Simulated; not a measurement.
Values are calculated unless marked as measured or tabulated.
Bh+, configuration [Rn] 5f14 6d4 7s2. Level of theory: scalar-relativistic Kohn-Sham, BLYP, spin-unpolarised, spherical densities, point nucleus (a radial shooting solver on a logarithmic mesh with Libxc functionals).

Radial electron density D(r) = 4 pi r^2 rho(r):

r (bohr)   D(r) (e/bohr)
0.0008759          46.44
0.00102            54.34
0.001197           63.75
0.001393           73.72
0.001635           85.23
0.001903           96.97
0.002233           109.9
0.0026             122.4
0.003051           135.0
0.003552           146.0
0.004168           155.5
0.004852           161.8
0.005694           164.9
0.006629           164.1
0.007779           159.5
0.009056           152.7
0.01063            145.0
0.01237            140.1
0.0144             140.4
0.0169             148.7
0.01968            164.7
0.02309            186.9
0.02688            207.2
0.03155            219.9
0.03673            218.3
0.0431             203.1
0.05017            184.5
0.05888            174.5
0.06854            182.4
0.08044            203.7
0.09364            218.1
0.1099             209.3
0.1279             180.0
0.1501             151.1
0.1748             146.9
0.2051             161.7
0.2388             166.5
0.2802             142.1
0.3262             102.5
0.3797             72.92
0.4456             64.13
0.5188             65.74
0.6088             62.14
0.7087             51.21
0.8317             38.02
0.9682             28.01
1.136              20.18
1.323              14.32
1.552              9.506
1.807              6.294
2.121              4.122
2.469              2.766
2.897              1.719
3.373             0.9740
3.958             0.4496
4.608             0.1758
5.407            0.05050
6.295            0.01158
7.387           0.001749
8.6            0.0002017

D(r) has 5 maxima, at r = 0.00593, 0.0334, 0.0967, 0.229, 0.527 bohr, and minima at 0.0133, 0.0594, 0.165, 0.446 bohr, inside which lie 1.79, 10.58, 30.20, 62.93 electrons.

The calculation behind this took 0.22 s of wall time on one thread (processor not recorded).
